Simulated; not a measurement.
H4OSiZn can be A, `[OH][Zn][SiH3]`, or B, `[SiH3][O][ZnH]`.

Isolated molecules relaxed with PBE0-D4/def2-TZVP; ΔE leaves out vibrations. CCSD(T)/CBS adds triple-zeta CCSD(T) − MP2 to the extrapolated MP2 energy (def2 sets, frozen cores). DFT in def2-TZVPP. Scalar relativity is left out up to krypton. One conformer a species, not always the lowest.

A:

```xyz
7

O     1.613   -0.044    2.257
Zn    0.583   -0.021    0.801
Si   -0.679   -0.110   -1.168
H     1.399    0.561    2.968
H    -0.905   -1.516   -1.602
H     0.002    0.607   -2.282
H    -2.013    0.524   -0.973
```

B:

```xyz
7

Si    0.128   -0.402    1.070
O    -0.009    0.575   -0.212
Zn   -0.228    0.851   -1.939
H    -0.987   -1.393    1.128
H     0.100    0.399    2.324
H     1.407   -1.169    1.037
H    -0.413    1.139   -3.408
```

Question: Which is lower in electronic energy at CCSD(T)/CBS, and by how much? (An estimate is asked.)

Answer: the program gave: B, by 19.2 kcal/mol.

Question: Give E(B) − E(A) in kcal/mol with ωB97M-V, MP2/def2-TZVPP, CCSD/def2-TZVPP, r2SCAN-D4, PBE0-D4, CCSD(T)/def2-SVP, CCSD(T)/def2-TZVPP. (Best estimate.)

Answer: Computed: ωB97M-V -19.8, MP2/def2-TZVPP -21.9, CCSD/def2-TZVPP -21.8, r2SCAN-D4 -18.6, PBE0-D4 -16.3, CCSD(T)/def2-SVP -21.7, CCSD(T)/def2-TZVPP -21.0. None reverses the order clearly.

Question: Does the order hold for the free energy at 298.15 K (harmonic terms from PBE0-D4)? (Best estimate.)

Answer: the program gave: Yes: G(B) − G(A) = -20.1 kcal/mol, for one conformer each. Modes under 60 cm⁻¹, often nearly free rotors, make the harmonic entropy too high.

Largest T1 diagnostic: 0.016.

From r2SCAN to r2SCAN0 (25 % exact exchange), in def2-TZVPP and without D4, E(B) − E(A) moves by −1.1 kcal/mol. In def2-TZVPP, CCSD(T) changes the Hartree–Fock value by +6.0 kcal/mol (the triples alone add +0.8 kcal/mol) and MP2 by +5.1 kcal/mol.

Wall times of runs on species here (7 atoms): PBE0-D4/def2-TZVPP single point (2 runs), 1.2 to 4.7 s each; r2SCAN-D4/def2-TZVPP single point (2 runs), 1.8 to 7 s each; B97M-V/def2-TZVPP single point (2 runs), 2.9 to 12 s each; wB97M-V/def2-TZVPP single point (2 runs), 3.9 to 16 s each; PBE0-D4/def2-TZVP relaxation (2 runs), 20 to 51 s each; PBE0-D4/def2-TZVP vibrational analysis (2 runs), 38 s to 2.5 min each. They ran on 2 to 4 threads of AMD EPYC 7R43 (where recorded). Some hosts were shared, so the times are rough. The program was a development build.
